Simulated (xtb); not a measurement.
xtb input (GFN2-xTB):

```bash
xtb mol.xyz --gfn 2 --ohess tight --chrg -1 --uhf 0
```
mol.xyz:
```
7

F      1.84865262     0.73030032     0.11724153
C      1.04645476    -0.30467094    -0.59472076
C     -0.28016444    -0.15595810    -0.10138064
F     -0.57586488    -0.19265493     1.32309969
F     -1.06525748    -1.17407337    -0.51498552
F     -0.94032471     0.99693502    -0.43661738
H      1.46001372    -1.25388539    -0.23128278
```

End of the output:

```
   ------------------------------------------------------------------------

         :::::::::::::::::::::::::::::::::::::::::::::::::::::
         ::                  THERMODYNAMIC                  ::
         :::::::::::::::::::::::::::::::::::::::::::::::::::::
         :: total free energy         -23.911072761458 Eh   ::
         ::.................................................::
         :: total energy              -23.909044163655 Eh   ::
         :: zero point energy           0.027959311953 Eh   ::
         :: G(RRHO) w/o ZPVE           -0.029987909757 Eh   ::
         :: G(RRHO) contrib.           -0.002028597803 Eh   ::
         :::::::::::::::::::::::::::::::::::::::::::::::::::::

optimized geometry written to: xtbopt.xyz

           -------------------------------------------------
          | TOTAL ENERGY              -23.909044163655 Eh   |
Note: The following floating-point exceptions are signalling: IEEE_DENORMAL
normal termination of xtb
          | TOTAL ENTHALPY            -23.873961100629 Eh   |
          | TOTAL FREE ENERGY         -23.911072761458 Eh   |
          | GRADIENT NORM               0.000189704168 Eh/α |
          | HOMO-LUMO GAP               4.761850862006 eV   |
           -------------------------------------------------

------------------------------------------------------------------------
------------------------------------------------------------------------
 total:
 SCF:
 ANC optimizer:
 analytical hessian:
```
